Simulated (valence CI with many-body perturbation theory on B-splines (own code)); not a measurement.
**Hyperfine factors and g values of Bk⁴⁸⁺**

Computed by valence CI with perturbative core correlation (CI+MBPT): three valence electrons over a frozen Dirac-Fock core [Kr] 4d10, a basis of 7 s, 7 p, 7 d, 7 f, 4 g, 2 h functions for each j, with the one-electron correlation potential Σ1 (screened to all orders), the two-electron term Σ2, the three-electron term Σ3, Breit, model QED; selected single and double excitations, second order for the rest, scaled by the run's own slope (own B-spline code, finite nucleus).

No measured spectrum was set against this ion. As an estimate, large intervals hold to a few tenths of a per cent, small ones and those within an open d or f shell to about a per cent. The list stops below the first excitations out of the core.

A/g_I is the dipole constant over the nuclear g factor μ/I (μ in nuclear magnetons, uniformly magnetised nucleus), B/Q the quadrupole constant per barn. Both hold the static response of the core; the bare values leave it out. Large factors of s and p1/2 electrons are usually good to 5 to 10 %; those of open d and f shells near neutrality can be off by tens of per cent, and small factors of p3/2, d and f electrons come from cancelling terms and can be off by a factor of two or in sign, in half-filled shells by more. B is blank for J = 1/2, where it vanishes, and for nearly pure S terms. Energies count from the lowest level.

Levels are named by their leading jj configuration (3d3/2^4 stands for four electrons in 3d with j = 3/2), which in mixed levels can hold well under half, so a name can repeat and another be missing. Letters in brackets count levels of one name in rising energy.

| Level | E (cm⁻¹) | g | A/g_I (MHz) | A/g_I bare | B/Q (MHz/b) | B/Q bare |
| --- | --- | --- | --- | --- | --- | --- |
| (4f5/2^3) J=9/2 | 0 | 0.808 | 16100 | 15800 | 2040 | 1880 |
| (4f5/2^3) J=3/2 | 63451 | 0.792 | 16300 | 15900 | -1050 | -964 |
| (4f5/2^3) J=5/2 | 103880 | 0.796 | 16100 | 15700 | 1550 | 1440 |
| (4f5/2^2 4f7/2) J=11/2 [a] | 144440 | 0.975 | 12000 | 12200 | 5460 | 4910 |
| (4f5/2^2 4f7/2) J=9/2 [a] | 178230 | 0.993 | 12000 | 12300 | -5310 | -4890 |
| (4f5/2^2 4f7/2) J=13/2 | 199180 | 1.006 | 11600 | 12000 | 17000 | 15400 |
| (4f5/2^2 4f7/2) J=5/2 [a] | 201770 | 0.989 | 11300 | 11500 | -10700 | -9850 |
| (4f5/2^2 4f7/2) J=3/2 [a] | 204080 | 1.279 | 5120 | 6280 | -5870 | -5480 |
| (4f5/2^2 4f7/2) J=7/2 [a] | 205190 | 0.990 | 11900 | 12200 | -12200 | -11200 |
| (4f5/2^2 4f7/2) J=15/2 | 229570 | 1.025 | 11400 | 11800 | 29100 | 26400 |
| (4f5/2^2 4f7/2) J=7/2 [b] | 233170 | 1.060 | 9570 | 9970 | 5740 | 5140 |
| (4f5/2^2 4f7/2) J=1/2 | 253070 | 0.240 | 33900 | 32300 |  |  |
| (4f5/2^2 4f7/2) J=5/2 [b] | 253700 | 1.094 | 9620 | 10200 | 11500 | 10500 |
| (4f5/2^2 4f7/2) J=3/2 [b] | 254230 | 1.047 | 11000 | 11500 | 3990 | 3720 |
| (4f5/2^2 4f7/2) J=11/2 [b] | 255760 | 1.039 | 10600 | 11000 | 11200 | 10100 |
| (4f5/2^2 4f7/2) J=9/2 [b] | 275930 | 1.076 | 9720 | 10200 | 12100 | 10900 |
| (4f5/2 4f7/2^2) J=13/2 [a] | 317060 | 1.040 | 9900 | 10200 | 12900 | 11700 |
| (4f5/2 4f7/2^2) J=9/2 [a] | 348890 | 1.070 | 9930 | 10400 | -8070 | -7310 |
| (4f5/2 4f7/2^2) J=7/2 [a] | 355280 | 1.117 | 8100 | 8660 | -2480 | -2300 |
| (4f5/2 4f7/2^2) J=15/2 | 356330 | 1.073 | 9550 | 10000 | 22100 | 20000 |
| (4f5/2 4f7/2^2) J=11/2 [a] | 359210 | 1.087 | 8770 | 9230 | 2490 | 2120 |
| (4f5/2 4f7/2^2) J=3/2 [a] | 369200 | 1.275 | 3300 | 4220 | -2110 | -1850 |
| (4f5/2^2 4f7/2) J=7/2 [c] | 370740 | 1.210 | 7120 | 8110 | 15600 | 14100 |
| (4f5/2 4f7/2^2) J=5/2 [a] | 388050 | 1.171 | 7010 | 7750 | -12700 | -11600 |
| (4f5/2 4f7/2^2) J=9/2 [b] | 391670 | 1.086 | 8440 | 8850 | 8690 | 7880 |
| (4f5/2 4f7/2^2) J=11/2 [b] | 404590 | 1.091 | 9490 | 10100 | 3470 | 3120 |
| (4f5/2 4f7/2^2) J=1/2 | 404650 | 0.408 | 27200 | 25800 |  |  |
| (4f5/2 4f7/2^2) J=13/2 [b] | 411510 | 1.051 | 10300 | 10700 | 15200 | 14000 |
| (4f5/2 4f7/2^2) J=17/2 | 419160 | 1.052 | 10000 | 10400 | 40700 | 37100 |
| (4f5/2 4f7/2^2) J=3/2 [b] | 422830 | 1.001 | 11500 | 11700 | 10600 | 9560 |
| (4f5/2 4f7/2^2) J=5/2 [b] | 435210 | 0.981 | 12700 | 13000 | -827 | -661 |
| (4f5/2 4f7/2^2) J=7/2 [b] | 461210 | 1.116 | 6120 | 6440 | 29900 | 27300 |
| (4f5/2 4f7/2^2) J=9/2 [c] | 473060 | 1.084 | 9790 | 10400 | 5790 | 5350 |
| (4f5/2 4f7/2^2) J=7/2 [c] | 493510 | 1.063 | 10800 | 11400 | 7630 | 6970 |
| (4f7/2^3) J=15/2 | 502970 | 1.088 | 8280 | 8690 | 19500 | 17700 |
| (4f7/2^3) J=9/2 | 531920 | 1.105 | 8260 | 8760 | -6280 | -5640 |
| (4f7/2^3) J=11/2 | 553010 | 1.115 | 7980 | 8510 | 3710 | 3390 |
| (4f5/2 4f7/2^2) J=5/2 [c] | 553230 | 1.058 | 11300 | 11900 | 21900 | 19900 |
| (4f7/2^3) J=3/2 | 554900 | 1.097 | 8100 | 8540 | -12700 | -11500 |
| (4f7/2^3) J=5/2 | 646610 | 0.946 | 11400 | 11400 | 25500 | 23200 |

The calculation behind this needed 53 s (wall time) on one thread of Intel Xeon at 2.3 GHz. The host was shared with other jobs.
